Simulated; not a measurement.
Results of a calculation; reference values are marked as such.
All-electron atom: neutral lutetium in [Xe] 4f14 5d1 6s2.

Code: a radial shooting solver on a logarithmic mesh with Libxc functionals. Model: scalar-relativistic Kohn-Sham, Wu-Cohen GGA, spin-polarised, spherical densities, point nucleus; open shells are filled with parallel spins first (spin-orbit coupling, left out, can overturn this in heavy ions).

Energy parts (eV):
part                      energy
total                 -396259.39
kinetic                433037.93
electron-nucleus      -976597.77
Hartree                155438.28
exchange-correlation    -8137.84

Orbitals (lengths in bohr, moments of r in powers of bohr; r(max) is where P^2 peaks):
orbital  occ.  eigenvalue (eV)   r(max)       <r^4>
1s up       1        -63240.65  0.01213   7.068e-07
1s down     1        -63240.65  0.01213   7.068e-07
2s up       1        -10764.81  0.06931   0.0001081
2s down     1        -10764.79  0.06931   0.0001081
2p up       3        -9470.685  0.05660  0.00008344
2p down     3        -9470.670  0.05660  0.00008344
3s up       1        -2439.317   0.1957    0.004025
3s down     1        -2439.320   0.1957    0.004025
3p up       3        -2051.012   0.1931    0.004287
3p down     3        -2051.014   0.1931    0.004287
3d up       5        -1584.702   0.1574    0.003333
3d down     5        -1584.696   0.1574    0.003333
4s up       1        -485.3709   0.4461     0.09683
4s down     1        -485.3678   0.4461     0.09683
4p up       3        -357.9534   0.4671      0.1291
4p down     3        -357.9507   0.4671      0.1291
4d up       5        -191.7748   0.4808      0.1981
4d down     5        -191.7676   0.4808      0.1980
4f up       7          -9.5997   0.4684       1.600
4f down     7          -9.5347   0.4683       1.536
5s up       1         -61.1208    1.043       3.595
5s down     1         -60.8836    1.042       3.563
5p up       3         -31.7805    1.196       7.915
5p down     3         -31.4258    1.194       7.800
5d up       1          -1.9790    1.853       262.8
5d down     0          -1.4626    1.840       334.7
6s up       1          -4.8837    3.044       345.2
6s down     1          -4.3983    3.081       379.5
6p up       0          -1.4226    4.194        1818
6p down     0          -1.1268    4.292        2233

The highest occupied level is 5d up at -1.979 eV. For comparison, the ionisation energy in NIST's Atomic Spectra Database is 5.426 eV (measured). In exact Kohn-Sham theory the highest level is minus the ionisation energy, but local and semilocal functionals leave it too shallow, through self-interaction and a potential that decays too fast; potentials with the right tail come closer. The density falls to 0.001 e/bohr^3 at r = 5.04 bohr.

Run time: the run behind this took 0.52 s of wall time on one thread (processor not recorded).
